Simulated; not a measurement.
Question: Valence configurations of Sg III (all share [Rn]). Method: scalar-relativistic Kohn-Sham, r2SCAN, spin-unpolarised, spherical densities, finite nucleus; meta-GGA in the generalised Kohn-Sham scheme; Fermi nuclear charge, rms radius 5.97 fm (estimated from 0.836 A^(1/3) + 0.57 fm); computed with a radial shooting solver on a logarithmic mesh with Libxc functionals. Order these by energy: 5f13 6d3 7s2; 5f14 6d1 7s2 7p1; 5f14 6d3 7s1; 5f13.5 6d1 7s1 7p2.5; 5f13 6d4 7s1; 5f12.5 6d2 7s1 7p2.5; 5f11 6d5 7s2; 5f14 6d2 7p2; 5f14 6d1 7s1 7p2; 5f13.5 6d3 7s1.5.

Answer: From the lowest, in eV above it: 5f14 6d3 7s1 0.000; 5f14 6d1 7s2 7p1 7.139; 5f13.5 6d3 7s1.5 14.296; 5f14 6d1 7s1 7p2 16.772; 5f14 6d2 7p2 16.972; 5f13 6d3 7s2 30.141; 5f13 6d4 7s1 30.751; 5f13.5 6d1 7s1 7p2.5 38.194; 5f12.5 6d2 7s1 7p2.5 74.506; 5f11 6d5 7s2 106.67. NIST lists [Rn] 5f14 6d3 7s1 as the ground configuration; this level of theory agrees among the configurations tried. The energies are those of spherical spin-averaged densities, not of single terms.

Cost: 10 timed runs behind this needed 0.18 to 0.29 s of wall time each (median 0.21 s), on one thread (processor not recorded).
